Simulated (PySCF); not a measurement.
A table of computed properties in which two entries of one column were swapped by mistake.

```
no.              species (SMILES)  level of the electronic properties  HOMO–LUMO gap  smallest rotational constant  HOMO energy
  1  F[Si@@H]([SiH2]P)C1C[SiH2]C1                       PBE0/pcSseg-1        6.76 eV                     0.435 GHz     -7.52 eV
  2                 C[P-]c1ccccc1                       PBE0/pcSseg-1        3.76 eV                     0.920 GHz      0.59 eV
  3         C=CC1=NN(C)C[C@@H]1OC                       PBE0/pcSseg-1        4.94 eV                     0.734 GHz     -5.57 eV
  4      [SiH3]C/C=C/[Si@H]1OCCS1                       PBE0/pcSseg-1        6.02 eV                     0.342 GHz     -6.72 eV
  5               c1ccc2c(c1)CCS2                       PBE0/pcSseg-1        5.64 eV                     0.898 GHz     -5.94 eV
  6             FCCC#CC#CC(F)(F)F                       PBE0/pcSseg-1        6.46 eV                     1.130 GHz     -8.00 eV
  7              CCC(=O)N(C)CCC#N                       PBE0/pcSseg-1        7.81 eV                     0.693 GHz     -7.25 eV
  8                  O=COC1=CCOC1                      PBE0/def2-SVPD        6.20 eV                     0.282 GHz     -7.01 eV
```

Geometries and rotational constants: GFN2-xTB. Species are written as SMILES; each is one conformer at its optimised geometry, gas phase, non-relativistic unless stated; the electronic structure was computed with PySCF and density fitting.

The conformers computed, where there is a choice (atom-mapped SMILES and torsion angles):
- `[F:1][Si@@H:2]([SiH2:3][PH2:4])[CH:5]1[CH2:6][SiH2:7][CH2:8]1`: F1–Si2–Si3–P4 179°, F1–Si2–C5–C6 78°, H–P4–Si3–Si2 64°, H–P4–Si3–Si2 157°
- `[CH3:1][P-:2][c:3]1[cH:4][cH:5][cH:6][cH:7][cH:8]1`: C1–P2–C3–C4 180°
- `[F:1][CH2:2][CH2:3][C:4]#[C:5][C:6]#[C:7][C:8]([F:9])([F:10])[F:11]`: F1–C2–C3–C4 70°
- `[CH3:1][CH2:2][C:3](=[O:4])[N:5]([CH3:6])[CH2:7][CH2:8][C:9]#[N:10]`: C1–C2–C3–O4 -3°, C2–C3–N5–C6 5°, C3–N5–C7–C8 -80°, N5–C7–C8–C9 -66°
- `[O:1]=[CH:2][O:3][C:4]1=[CH:5][CH2:6][O:7][CH2:8]1`: O1–C2–O3–C4 0°, C2–O3–C4–C5 1°

The conformers of `C=CC1=NN(C)C[C@@H]1OC` and `[SiH3]C/C=C/[Si@H]1OCCS1` aren't listed.

**Question.** Which two entries changed places?

**Answer.** The smallest rotational constant of rows 6 and 8. The true values are 0.282 GHz for `FCCC#CC#CC(F)(F)F` (15 atoms, 82 electrons) and 1.130 GHz for `O=COC1=CCOC1` (14 atoms, 60 electrons), the smallest and the largest in that column.

**Question.** Restore the column in rising order.

**Answer.** row 6: 0.282 GHz, row 4: 0.342 GHz, row 1: 0.435 GHz, row 7: 0.693 GHz, row 3: 0.734 GHz, row 5: 0.898 GHz, row 2: 0.920 GHz, row 8: 1.130 GHz.

**Question.** Give the restored column in cm⁻¹.

**Answer.** row 1: 0.0145 cm⁻¹, row 2: 0.0307 cm⁻¹, row 3: 0.0245 cm⁻¹, row 4: 0.0114 cm⁻¹, row 5: 0.0300 cm⁻¹, row 6: 0.0094 cm⁻¹, row 7: 0.0231 cm⁻¹, row 8: 0.0377 cm⁻¹.

Wall times: TDDFT PBE0/def2-SVPD (14 atoms), 35 s; PBE0/pcSseg-1 NMR shielding (7 runs, 15 to 22 atoms), 32 s to 1.9 min each. They ran on one thread of various Arm Neoverse processors (where recorded). The times give a sense of scale, and aren't a controlled comparison. Some hosts were shared, so the times are rough.
